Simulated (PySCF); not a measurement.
Isomers of C6H8O2S.

All values: PBE0/pcSseg-1 (PySCF) at GFN2-xTB geometries, gas phase, one conformer each.

(1) Rank by the highest IAO charge on any atom, highest value first.
A. `[CH3:1][CH2:2][C:3]1=[CH:4][S:5](=[O:6])(=[O:7])[CH:8]=[CH:9]1` with C1–C2–C3–C4 107°
B. `[CH3:1][O:2][c:3]1[cH:4][cH:5][s:6][c:7]1[CH2:8][OH:9]` with C1–O2–C3–C4 1°, S6–C7–C8–O9 -135°, C7–C8–O9–H -51°
C. `[CH3:1][C@@:2]1([C:3](=[O:4])[OH:5])[CH2:6][CH2:7][C:8]1=[S:9]` with C1–C2–C3–O4 142°, C2–C3–O5–H -177°
D. `[CH3:1][O:2][CH2:3][c:4]1[cH:5][cH:6][c:7]([OH:8])[s:9]1` with C1–O2–C3–C4 66°, O2–C3–C4–C5 57°, C6–C7–O8–H 180°
E. `[O:1]=[CH:2][O:3][C@@H:4]1[CH2:5][CH2:6][C:7](=[S:8])[CH2:9]1` with O1–C2–O3–C4 0°, C2–O3–C4–C5 -164°, O3–C4–C5–C6 -81°, C4–C5–C6–C7 -30°, C5–C6–C7–S8 -168°, C6–C7–C9–C4 10°
F. `[CH3:1][S:2](=[O:3])(=[O:4])[C:5]1=[CH:6][CH2:7][CH:8]=[CH:9]1` with C1–S2–C5–C6 -104°

(2) Rank by the lowest Hirshfeld charge on any atom, lowest value first.
A. `[CH3:1][S@@:2](=[O:3])[C@H:4]1[CH2:5][CH:6]=[CH:7][C:8]1=[O:9]` with C1–S2–C4–C5 -174°, S2–C4–C5–C6 104°, C4–C5–C6–C7 8°, C6–C7–C8–O9 174°, S2–C4–C8–C7 -102°
B. `[CH:1]#[C:2][CH2:3]/[CH:4]=[CH:5]\[S:6]([CH3:7])(=[O:8])=[O:9]` with C2–C3–C4–C5 -99°, C4–C5–S6–C7 76°
C. `[O:1]=[CH:2][O:3][C@@H:4]1[CH2:5][CH2:6][C:7](=[S:8])[CH2:9]1` with O1–C2–O3–C4 0°, C2–O3–C4–C5 -164°, O3–C4–C5–C6 -81°, C4–C5–C6–C7 -30°, C5–C6–C7–S8 -168°, C6–C7–C9–C4 10°
D. `[CH3:1][O:2][CH2:3][c:4]1[cH:5][cH:6][c:7]([OH:8])[s:9]1` with C1–O2–C3–C4 66°, O2–C3–C4–C5 57°, C6–C7–O8–H 180°
E. `[O:1]=[CH:2][O:3][CH2:4]/[CH:5]=[C:6]1\[CH2:7][CH2:8][S:9]1` with O1–C2–O3–C4 0°, C2–O3–C4–C5 174°, O3–C4–C5–C6 -111°

(3) Rank by HOMO energy, highest first.
A. `[CH3:1][S@@:2](=[O:3])[C@H:4]1[CH2:5][CH:6]=[CH:7][C:8]1=[O:9]` with C1–S2–C4–C5 -174°, S2–C4–C5–C6 104°, C4–C5–C6–C7 8°, C6–C7–C8–O9 174°, S2–C4–C8–C7 -102°
B. `[CH:1]#[C:2][C@H:3]1[CH2:4][CH2:5][S:6](=[O:7])(=[O:8])[CH2:9]1` with C2–C3–C4–C5 67°, C3–C4–C5–S6 42°, C4–C5–S6–O7 -135°, C5–S6–C9–C3 -9°
C. `[O:1]=[CH:2][O:3][CH2:4]/[CH:5]=[C:6]1\[CH2:7][CH2:8][S:9]1` with O1–C2–O3–C4 0°, C2–O3–C4–C5 174°, O3–C4–C5–C6 -111°
D. `[CH3:1][C@@:2]1([C:3](=[O:4])[OH:5])[CH2:6][CH2:7][C:8]1=[S:9]` with C1–C2–C3–O4 142°, C2–C3–O5–H -177°
E. `[CH3:1][S:2](=[O:3])(=[O:4])[C:5]1=[CH:6][CH2:7][CH:8]=[CH:9]1` with C1–S2–C5–C6 -104°
F. `[O:1]=[CH:2][O:3]/[CH:4]=[C:5]1/[CH2:6][CH2:7][CH2:8][S:9]1` with O1–C2–O3–C4 0°, C2–O3–C4–C5 179°, C4–C5–C6–C7 154°, C5–C6–C7–C8 43°, C6–C7–C8–S9 -42°, C7–C8–S9–C5 24°

Answers

(1) F (+2.017 e), A (+2.001 e), C (+0.532 e), E (+0.401 e), D (+0.372 e), B (+0.349 e).

(2) A (-0.357 e), B (-0.325 e), E (-0.262 e), C (-0.251 e), D (-0.181 e).

(3) F (-6.08 eV), C (-6.36 eV), D (-6.54 eV), A (-6.68 eV), E (-7.22 eV), B (-8.03 eV).

All values together:

| SMILES | μ (D) | HOMO (eV) | LUMO (eV) | lowest IAO charge (e) | highest IAO charge (e) | lowest Hirshfeld charge (e) | highest Hirshfeld charge (e) |
| --- | --- | --- | --- | --- | --- | --- | --- |
| C[C@@]1(OC=O)CCC1=S | 1.34 | -6.66 | -2.46 | -0.452 (O) | +0.401 (C) | -0.244 (O) | +0.181 (C) |
| C#CC/C=C\S(C)(=O)=O | 4.64 | -8.08 | -1.35 | -0.893 (O) | +2.002 (S) | -0.325 (O) | +0.523 (S) |
| O=COC/C=C1\CCS1 | 2.26 | -6.36 | -0.18 | -0.456 (O) | +0.401 (C) | -0.262 (O) | +0.172 (C) |
| CS(=O)(=O)C1=CCC=C1 | 5.38 | -7.22 | -1.44 | -0.899 (O) | +2.017 (S) | -0.325 (O) | +0.515 (S) |
| C[S@@](=O)[C@H]1CC=CC1=O | 3.41 | -6.68 | -1.76 | -0.898 (O) | +1.090 (S) | -0.357 (O) | +0.341 (S) |
| COc1ccsc1CO | 3.43 | -6.28 | -0.47 | -0.551 (O) | +0.349 (H) | -0.241 (O) | +0.133 (H) |
| CCC1=CS(=O)(=O)C=C1 | 5.68 | -7.56 | -2.27 | -0.862 (O) | +2.001 (S) | -0.318 (O) | +0.507 (S) |
| C[C@@]1(C(=O)O)CCC1=S | 1.80 | -6.54 | -2.29 | -0.467 (O) | +0.532 (C) | -0.262 (O) | +0.216 (C) |
| COCc1ccc(O)s1 | 1.79 | -6.16 | -0.25 | -0.456 (O) | +0.372 (H) | -0.181 (O) | +0.184 (H) |
| C#C[C@H]1CCS(=O)(=O)C1 | 5.00 | -8.03 | 0.24 | -0.899 (O) | +1.970 (S) | -0.332 (O) | +0.519 (S) |
| O=CO[C@@H]1CCC(=S)C1 | 2.99 | -6.41 | -2.14 | -0.449 (O) | +0.401 (C) | -0.251 (O) | +0.178 (C) |
| O=CO/C=C1/CCCS1 | 3.41 | -6.08 | -0.39 | -0.444 (O) | +0.400 (C) | -0.253 (O) | +0.178 (C) |

Conformers: `[CH3:1][C@@:2]1([O:3][CH:4]=[O:5])[CH2:6][CH2:7][C:8]1=[S:9]` with C1–C2–O3–C4 71°, C2–O3–C4–O5 1°; `[CH:1]#[C:2][CH2:3]/[CH:4]=[CH:5]\[S:6]([CH3:7])(=[O:8])=[O:9]` with C2–C3–C4–C5 -99°, C4–C5–S6–C7 76°; `[O:1]=[CH:2][O:3][CH2:4]/[CH:5]=[C:6]1\[CH2:7][CH2:8][S:9]1` with O1–C2–O3–C4 0°, C2–O3–C4–C5 174°, O3–C4–C5–C6 -111°; `[CH3:1][S:2](=[O:3])(=[O:4])[C:5]1=[CH:6][CH2:7][CH:8]=[CH:9]1` with C1–S2–C5–C6 -104°; `[CH3:1][S@@:2](=[O:3])[C@H:4]1[CH2:5][CH:6]=[CH:7][C:8]1=[O:9]` with C1–S2–C4–C5 -174°, S2–C4–C5–C6 104°, C4–C5–C6–C7 8°, C6–C7–C8–O9 174°, S2–C4–C8–C7 -102°; `[CH3:1][O:2][c:3]1[cH:4][cH:5][s:6][c:7]1[CH2:8][OH:9]` with C1–O2–C3–C4 1°, S6–C7–C8–O9 -135°, C7–C8–O9–H -51°; `[CH3:1][CH2:2][C:3]1=[CH:4][S:5](=[O:6])(=[O:7])[CH:8]=[CH:9]1` with C1–C2–C3–C4 107°; `[CH3:1][C@@:2]1([C:3](=[O:4])[OH:5])[CH2:6][CH2:7][C:8]1=[S:9]` with C1–C2–C3–O4 142°, C2–C3–O5–H -177°; `[CH3:1][O:2][CH2:3][c:4]1[cH:5][cH:6][c:7]([OH:8])[s:9]1` with C1–O2–C3–C4 66°, O2–C3–C4–C5 57°, C6–C7–O8–H 180°; `[CH:1]#[C:2][C@H:3]1[CH2:4][CH2:5][S:6](=[O:7])(=[O:8])[CH2:9]1` with C2–C3–C4–C5 67°, C3–C4–C5–S6 42°, C4–C5–S6–O7 -135°, C5–S6–C9–C3 -9°; `[O:1]=[CH:2][O:3][C@@H:4]1[CH2:5][CH2:6][C:7](=[S:8])[CH2:9]1` with O1–C2–O3–C4 0°, C2–O3–C4–C5 -164°, O3–C4–C5–C6 -81°, C4–C5–C6–C7 -30°, C5–C6–C7–S8 -168°, C6–C7–C9–C4 10°; `[O:1]=[CH:2][O:3]/[CH:4]=[C:5]1/[CH2:6][CH2:7][CH2:8][S:9]1` with O1–C2–O3–C4 0°, C2–O3–C4–C5 179°, C4–C5–C6–C7 154°, C5–C6–C7–C8 43°, C6–C7–C8–S9 -42°, C7–C8–S9–C5 24°.

Time and hardware: 12 timed runs behind this (PBE0/pcSseg-1 NMR shielding; inputs of 17 atoms) took 26 s to 2.3 min of wall time each (median 41 s), on one thread of various Arm Neoverse and Intel Xeon processors (where recorded). Some hosts were shared with other jobs, which can slow a run.
